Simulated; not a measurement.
`[F][AlH][CH2]S` + `CBSCC` → `C[BH][AlH][F]` + `CCSCS`  (formal exchange of groups at the Al–C bond)

Isolated molecules relaxed with PBE0-D4/def2-TZVP; ΔE leaves out vibrations. CCSD(T)/CBS adds triple-zeta CCSD(T) − MP2 to the extrapolated MP2 energy (def2 sets, frozen cores). DFT in def2-TZVPP. B3LYP here is the variant with VWN-RPA as its local correlation; programs differ in this. One conformer a species, not always the lowest.

`[F][AlH][CH2]S`:

Z-matrix (Å, degrees):
```
C
Al 1 1.952
S 1 1.802 2 112.8
H 1 1.096 2 107.5 3 122.6
H 1 1.096 2 107.5 3 -122.6
F 2 1.647 1 119.8 3 0.2
H 2 1.576 1 122.5 3 -179.8
H 3 1.345 1 98.5 2 180.0
```

`CBSCC`:

Z-matrix (Å, degrees):
```
C
B 1 1.561
H 1 1.096 2 109.7
H 1 1.091 2 114.9 3 -122.4
H 1 1.096 2 109.6 3 115.3
S 2 1.768 1 120.3 3 122.6
H 2 1.199 1 121.6 3 -57.4
C 6 1.822 2 104.8 1 180.0
C 8 1.514 6 110.3 2 -179.7
H 8 1.090 6 108.0 2 58.7
H 8 1.090 6 108.0 2 -58.1
H 9 1.092 8 111.2 6 60.2
H 9 1.093 8 110.2 6 -180.0
H 9 1.092 8 111.2 6 -60.1
```

`C[BH][AlH][F]`:

Cartesian coordinates in Å:
```
C 1.113 0.544 0.760
B 0.422 -0.057 -0.496
Al -1.574 -0.800 -0.589
F -2.794 0.297 -0.842
H 0.927 1.626 0.622
H 0.697 0.288 1.736
H 2.201 0.442 0.778
H 1.065 -0.032 -1.514
H -2.055 -2.309 -0.457
```

`CCSCS`:

Z-matrix (Å, degrees):
```
C
C 1 1.516
H 1 1.094 2 110.5
H 1 1.091 2 110.8 3 -120.1
H 1 1.092 2 111.8 3 119.6
S 2 1.809 1 114.9 3 177.6
H 2 1.093 1 110.6 3 60.1
H 2 1.094 1 111.5 3 -58.3
C 6 1.803 2 100.4 1 73.4
S 9 1.799 6 110.7 2 -175.4
H 9 1.092 6 110.4 2 68.2
H 9 1.090 6 111.1 2 -52.5
H 10 1.343 9 96.2 6 63.4
```

```tsv
level	ΔE (kJ/mol)	difference from CCSD(T)/CBS
PBE-D4	177.9	-1.8
r2SCAN-D4	188.7	9.0
PBE0-D4	179.4	-0.3
B3LYP-D4	180.0	0.3
ωB97X-V	176.6	-3.1
ωB97M-V	183.6	3.9
B2PLYP	184.2	4.5
PBE	178.8	-0.9
r2SCAN	189.2	9.5
PBE0	180.3	0.6
B3LYP	181.3	1.6
HF/def2-TZVPP	176.9	-2.8
MP2/def2-TZVPP	188.7	9.0
SCS-MP2/def2-TZVPP	182.3	2.6
CCSD/def2-TZVPP	180.1	0.4
CCSD(T)/def2-TZVPP	181.5	1.8
HF/def2-QZVPP	176.5	-3.2
MP2/def2-QZVPP	187.5	7.8
SCS-MP2/def2-QZVPP	181.4	1.7
HF/CBS(def2)	176.5	-3.2
MP2/CBS(def2)	186.9	7.2
CCSD/CBS(def2)	178.2	-1.5
CCSD(T)/CBS	179.7	0
```

Largest T1 diagnostic among the species: 0.012.

In def2-TZVPP, CCSD(T) changes the Hartree–Fock value by +4.7 kJ/mol (the triples alone add +1.5 kJ/mol) and MP2 changes it by +11.8 kJ/mol.

CCSD(T)/CBS has its own doubt, a few kJ/mol and more with outer-core shells, so smaller differences from it don't rank the levels.

Wall times of runs on species here (8 to 14 atoms): PBE-D4/def2-TZVPP single point (4 runs), 2.1 to 3.6 s each on 2 to 4 threads; B3LYP-D4/def2-TZVPP single point (4 runs), 3.4 to 9 s each on 2 to 4 threads; B97M-V/def2-TZVPP single point (2 runs), 8 to 12 s each on 2 threads; wB97M-V/def2-TZVPP single point (4 runs), 9.5 to 18 s each on 2 to 4 threads; PBE0-D4/def2-TZVP relaxation (4 runs), 22 to 39 s each on 2 to 4 threads; CCSD(T)/def2-TZVPP single point (4 runs), 49 s to 5.7 min each on 2 to 4 threads. They ran on Arm Neoverse V1 or Arm Neoverse V2. The hosts were shared with other jobs. The program was a development build.
